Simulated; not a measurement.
Reactions of CH₇NSSi (`NCS[SiH3]`).

Calculated with an electronic-structure code (gas phase, PBE0-D4/def2-TZVP geometries, no zero-point term in ΔE). CBS: MP2 limit from def2 TZ/QZ plus the TZ coupled-cluster correction, frozen cores. This one scheme is used for every species, atoms too. For atomizations the MP2-based limit and the directly extrapolated one differ by several kJ/mol either way, and by 10 to 25 for some Ge, Se and Sn compounds, so smaller differences from it don't rank the levels. Functionals use def2-TZVPP. No spin–orbit coupling; open shells (•) take unrestricted orbitals. Spin–orbit coupling would lower the free atoms: a little for C, S, Si. For Ga outer-core shells are correlated without core-valence functions, so the limit isn't a true one: a few kJ/mol of doubt a bond, and 10 to 20 or more in all where bonds break to atoms. Scalar relativity is left out up to krypton. One conformer a species, not always the lowest.

```json
{"reaction": "`NCS[SiH3]` → C• + 7 H• + N• + S• + Si•", "CCSD/CBS(def2) (kcal/mol)": "852.0", "r2SCAN-D4 (kcal/mol)": "861.8"}
{"reaction": "`NCS[SiH3]` + H₂S → `[SiH3]SCS` + NH₃", "CCSD/CBS(def2) (kcal/mol)": "-6.4", "r2SCAN-D4 (kcal/mol)": "-6.6"}
{"reaction": "`NCS[SiH3]` + `C[SiH2][AlH][OH]` → `C[SiH2][AlH][O][SiH3]` + `NCS`", "CCSD/CBS(def2) (kcal/mol)": "-13.6", "r2SCAN-D4 (kcal/mol)": "-11.6"}
{"reaction": "`NCS[SiH3]` + `[NH2][GaH][OH]` → `[NH2][GaH][O][SiH3]` + `NCS`", "CCSD/CBS(def2) (kcal/mol)": "-13.0", "r2SCAN-D4 (kcal/mol)": "-11.2"}
{"reaction": "`NCS[SiH3]` + `O=C([SiH3])S` → `O=C([SiH3])S[SiH3]` + `NCS`", "CCSD/CBS(def2) (kcal/mol)": "-1.7", "r2SCAN-D4 (kcal/mol)": "-0.9"}
{"reaction": "`NCS[SiH3]` + `CO[SiH](O)O` → `CO[SiH](O)O[SiH3]` + `NCS`", "CCSD/CBS(def2) (kcal/mol)": "-12.6", "r2SCAN-D4 (kcal/mol)": "-10.4"}
{"reaction": "`NCS[SiH3]` → `[CH2]N`• + `[SiH3][S]`•", "CCSD/CBS(def2) (kcal/mol)": "66.3", "r2SCAN-D4 (kcal/mol)": "62.6"}
{"reaction": "`NCS[SiH3]` → `NCS` + `[SiH2]`", "CCSD/CBS(def2) (kcal/mol)": "68.1", "r2SCAN-D4 (kcal/mol)": "74.8"}
{"reaction": "`NCS[SiH3]` + `BO[SiH2]S` → `BO[SiH2]S[SiH3]` + `NCS`", "CCSD/CBS(def2) (kcal/mol)": "-2.0", "r2SCAN-D4 (kcal/mol)": "-1.8"}
{"reaction": "`NCS[SiH3]` → `C[SiH](N)S`", "CCSD/CBS(def2) (kcal/mol)": "-47.4", "r2SCAN-D4 (kcal/mol)": "-47.1"}
```

Give the CCSD(T)/CBS values in the same order. (An estimate is asked.)

The calculation gave: 864.0, -7.1, -12.7, -12.0, -1.8, -11.7, 69.5, 69.5, -2.0, -46.9 kcal/mol.

Largest T1 diagnostic: 0.017, for `O=C([SiH3])S`.

Wall times of runs on species here (3 to 14 atoms): PBE0-D4/def2-TZVPP single point (19 runs), 0.25 to 9 s each on 2 to 4 threads, plus one NVIDIA H100 GPU for one of the runs; r2SCAN-D4/def2-TZVPP single point (19 runs), 0.45 to 17 s each on 2 to 4 threads, plus one NVIDIA H100 GPU for one of the runs; PBE0-D4/def2-TZVP relaxation (19 runs), 0.6 s to 2.2 min each on 2 to 4 threads, plus one NVIDIA H100 GPU for one of the runs; CCSD(T)/def2-TZVPP single point (19 runs), 0.3 s to 7.9 min each on 2 to 4 threads, plus one NVIDIA H100 GPU for one of the runs; PBE0-D4/def2-TZVP vibrational analysis (14 runs), 0.9 s to 3.5 min each on 2 to 4 threads. They ran on various AMD EPYC, Arm Neoverse and Intel Xeon processors (where recorded). Some hosts and some GPUs were shared, so the times are rough. The program was a development build.
